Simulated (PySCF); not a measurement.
# Correlation energy of Sn⁻ (tin, charge -1)

[Kr] 4d10 5s2 5p3, high-spin 4S determinant. All numbers are calculated (PySCF 2.14, scalar relativity by spin-free X2C-1e, in aug-cc-pVTZ-DK3). Frozen: [Kr] 4d10; 5 electrons correlated.

```tsv
level	correlation energy (mhartree)
CCSD	-70.44
(T)	-3.20
CCSD(T)	-73.64
```

Diagnostics: T1 = 0.0072, D1 = 0.0179, largest double amplitude 0.043.

Cost of the coupled-cluster step: roughly 1.1 core-seconds, for 5 correlated electrons.
